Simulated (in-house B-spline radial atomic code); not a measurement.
**Binding energies in Bh LXXX (Bh79+)**

NIST's tabulated ground configuration is [Ar] 3d10; each binding energy is the energy of the ion with one electron taken from that subshell, relaxed, less that of the parent. Method: Dirac-Hartree-Fock, average of configuration, Fermi nucleus of rms radius 5.97332 fm. Calculated with an all-electron radial atomic-structure program (B-spline basis). Energies include first-order Breit, QED and recoil terms.

```
subshell  X-ray name  binding energy (eV)   -ε (eV)  relaxation (eV)
      1s           K               174880  176213.2             67.3
      2s          L1              39640.3   39859.4             23.0
   2p1/2          L2              38636.1   38868.0             29.2
   2p3/2          L3              30296.1   30415.7             20.6
      3s          M1              14510.2   14561.0              3.7
   3p1/2          M2              14065.5   14118.4              4.7
   3p3/2          M3              11957.9   11984.5              2.9
   3d3/2          M4              11318.8   11341.7              4.5
   3d5/2          M5              10933.3   10950.4              3.8
```

Relaxation = -ε minus the binding energy without Breit, QED and recoil terms.

Emission lines follow as differences of binding energies, with λ = 12398.42 eV·Å / E:

```
 line          holes  energy (eV)  wavelength (Å)
 K-L3     1s → 2p3/2     144583.9        0.085752
 K-L2     1s → 2p1/2     136243.9        0.091002
 K-M3     1s → 3p3/2     162922.1          0.0761
L3-M5  2p3/2 → 3d5/2      19362.8         0.64032
L2-M4  2p1/2 → 3d3/2      27317.3         0.45387
L1-M3     2s → 3p3/2      27682.4         0.44788
L3-M1     2p3/2 → 3s      15785.9         0.78541
```

What screening constant σ does Moseley's law, E = (3/4)·13.6057 eV·(Z - σ)², need for K-L3?

σ = -12.03.

Moseley's non-relativistic formula needs a falling, then negative, screening constant for heavy elements, because relativity binds the 1s electron more strongly than the formula allows.

What does it cost to remove both a 1s and a 2p3/2 electron?

205830 eV, which is 654.9 eV more than the two single binding energies together.

What does it cost to remove both a 2p1/2 and a 3s electron?

53420 eV, which is 274.2 eV more than the two single binding energies together.

What does it cost to remove both a 3s and a 3d5/2 electron?

25642 eV, which is 198.8 eV more than the two single binding energies together.

Run times: 15 timed runs behind this took 0.13 to 0.48 s of wall time each (median 0.15 s), on one thread (processor not recorded).
